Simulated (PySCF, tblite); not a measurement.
Isomers of C9H9ClO, one GFN2-xTB conformer each. Single-point energies are computed at PBE0/pcSseg-1 (PySCF, gas phase, no added dispersion term), electronic only.

```tsv
SMILES	GFN2-xTB relative energy (kcal/mol)
O=C(Cl)CCc1ccccc1	9.4
CCc1ccc(C(=O)Cl)cc1	4.3
Cc1ccc(C(=O)Cl)cc1C	0.0
Cc1ccc(C(=O)Cl)c(C)c1	0.6
```

Conformers: `[O:1]=[C:2]([Cl:3])[CH2:4][CH2:5][c:6]1[cH:7][cH:8][cH:9][cH:10][cH:11]1` with O1–C2–C4–C5 14°, C2–C4–C5–C6 72°, C4–C5–C6–C7 75°; `[CH3:1][CH2:2][c:3]1[cH:4][cH:5][c:6]([C:7](=[O:8])[Cl:9])[cH:10][cH:11]1` with C1–C2–C3–C4 89°, C5–C6–C7–O8 -1°; `[CH3:1][c:2]1[cH:3][cH:4][c:5]([C:6](=[O:7])[Cl:8])[cH:9][c:10]1[CH3:11]` with C4–C5–C6–O7 180°; `[CH3:1][c:2]1[cH:3][cH:4][c:5]([C:6](=[O:7])[Cl:8])[c:9]([CH3:10])[cH:11]1` with C4–C5–C6–O7 174°.

Question: What does PBE0/pcSseg-1 give for the same structures?

Answer: 
```csv
SMILES,PBE0/pcSseg-1 E (Eh),PBE0/pcSseg-1 (kcal/mol),GFN2-xTB (kcal/mol),point group
Cc1ccc(C(=O)Cl)cc1C,-883.10663,0.0,0.0,Cs
Cc1ccc(C(=O)Cl)c(C)c1,-883.10380,1.8,0.6,C1
CCc1ccc(C(=O)Cl)cc1,-883.10231,2.7,4.3,C1
O=C(Cl)CCc1ccccc1,-883.09682,6.2,9.4,C1
```

Both levels put the same isomer lowest; measured from each level's own lowest isomer, the values differ by up to 3.2 kcal/mol (O=C(Cl)CCc1ccccc1: 9.4 against 6.2). Neighbours under 2.5 kcal/mol apart (Cc1ccc(C(=O)Cl)cc1C and Cc1ccc(C(=O)Cl)c(C)c1; Cc1ccc(C(=O)Cl)c(C)c1 and CCc1ccc(C(=O)Cl)cc1) can change places with a better method, another conformer or zero-point energy.

Question: Which frontier levels, dipoles and rotational constants go with these structures?

Answer: 
| SMILES | HOMO (eV, PBE0/pcSseg-1) | LUMO (eV) | dipole (D) | A, B, C (MHz) |
| --- | --- | --- | --- | --- |
| Cc1ccc(C(=O)Cl)cc1C | -7.57 | -2.02 | 5.09 | 2182, 544.8, 438.3 |
| Cc1ccc(C(=O)Cl)c(C)c1 | -7.59 | -2.01 | 4.64 | 1808, 632.8, 472.0 |
| CCc1ccc(C(=O)Cl)cc1 | -7.77 | -2.09 | 4.87 | 2619, 460.7, 407.6 |
| O=C(Cl)CCc1ccccc1 | -7.27 | -1.02 | 2.69 | 1870, 505.5, 497.7 |

Question: What happens when harmonic zero-point energies from GFN2-xTB frequencies are added?

Answer: 
```tsv
SMILES	ZPE (kcal/mol)	electronic (kcal/mol)	with ZPE (kcal/mol)
Cc1ccc(C(=O)Cl)cc1C	95.6	0.0	0.0
Cc1ccc(C(=O)Cl)c(C)c1	95.5	1.8	1.7
CCc1ccc(C(=O)Cl)cc1	96.2	2.7	3.2
O=C(Cl)CCc1ccccc1	96.1	6.2	6.7
```

The zero-point energies span 0.7 kcal/mol. The order is unchanged.

Wall time of the runs with 20 atoms in the input, where recorded: PBE0/pcSseg-1 NMR shielding in PySCF (4 runs), 50 s to 2.6 min each. They ran on one thread of various Arm Neoverse and Intel Xeon processors (where recorded). The times give a sense of scale. Some hosts were shared with other jobs.
